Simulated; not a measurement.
Reactions of BrFH₂Sn, SMILES `[F][SnH2][Br]`.

Isolated molecules relaxed with PBE0-D4/def2-TZVP; ΔE leaves out vibrations. CCSD(T)/CBS is the MP2 limit (def2-TZVPP, def2-QZVPP) plus CCSD(T) − MP2 in def2-TZVPP, frozen cores. DFT in def2-TZVPP. def2 core potentials past Kr. For Br, Ge, I, Sn outer-core shells are correlated without core-valence functions, which leaves a few kJ/mol of doubt a bond. Scalar relativity is left out up to krypton. One conformer a species, not always the lowest.

```tsv
reaction	CCSD(T)/CBS(def2) (eV)
`[F][SnH2][Br]` + `[OH][GeH]([OH])[SiH3]` → `[OH][SnH2][Br]` + `[OH][GeH]([F])[SiH3]`	-0.07
`[F][SnH2][Br]` + `N[SiH]1N=C1Cl` → `[F][SnH]([Cl])[Br]` + `N[SiH]1C=N1`	-1.19
`[F][SnH2][Br]` + HI → `[F][SnH2][I]` + HBr	-0.09
`[F][SnH2][Br]` + `CC(=N)C[SiH3]` → `[CH3][SnH]([F])[Br]` + `N=CC[SiH3]`	?
```

Q: Fill in the missing values. (Estimate.)

A: Computed: `[F][SnH2][Br]` + `CC(=N)C[SiH3]` → `[CH3][SnH]([F])[Br]` + `N=CC[SiH3]`: -0.24 eV.

Largest T1 diagnostic: 0.013, for `N[SiH]1N=C1Cl`.

Wall times of runs on species here: PBE0-D4/def2-TZVP vibrational analysis (12 runs), 3.5 s to 2.5 min each. They ran on 2 to 4 threads of various AMD EPYC, Arm Neoverse and Intel Xeon processors (where recorded). Some shared hosts; development build.
